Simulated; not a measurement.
CH3BF, SMILES `C[B-]F` (charge -1, multiplicity 1).

Cartesian coordinates (Å):
SMILES: F[B-]C
```xyz
6

C     -0.4677     0.0813    -0.0345
B      1.0503     0.6039    -0.1196
F      1.8834    -0.4604     0.1610
H     -0.5993    -0.7685    -0.7291
H     -0.6538    -0.2993     0.9863
H     -1.2130     0.8431    -0.2640
```
Charge -1, spin multiplicity 1.

**Question.** Give the natural occupations of the active orbitals, the CASSCF energy and the corrected energy for frozen-core SC-NEVPT2@CASSCF(2e,2o)/aug-cc-pVTZ // B3LYP-D3(BJ)/def2-TZVPD.

**Answer.** 
- natural occupations: 1.85, 0.15
- CASSCF energy: -163.7888 Ha
- corrected energy: -164.3190 Ha
